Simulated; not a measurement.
Values are calculated unless marked as measured or tabulated.
Question: Spin polarisation of the 3d6 shell in Fe+. Start: [Ar] 3d(up 3, down 3) 4s(up 0.5, down 0.5); electrons of 3d are moved from spin down to spin up, other shells keep equal spins. Code: a radial shooting solver on a logarithmic mesh with Libxc functionals. Model: scalar-relativistic Kohn-Sham, PBE, spin-polarised, spherical densities, finite nucleus; Fermi nuclear charge, rms radius of each element as measured or else 0.836 A^(1/3) + 0.57 fm. Estimate the energy gained and the exchange splitting at a moment of 4 Bohr magnetons.

Answer: At moment 4 the spin-polarisation energy is -3.780 eV and the 3d exchange splitting 3.776 eV, that is 0.944 eV per Bohr magneton; E = -I m^2/4 would give I = 0.945 eV.

Time and hardware: of two timed runs behind this, the shorter needed 0.17 s of wall time and the longer 0.18 s, on one thread (processor not recorded).
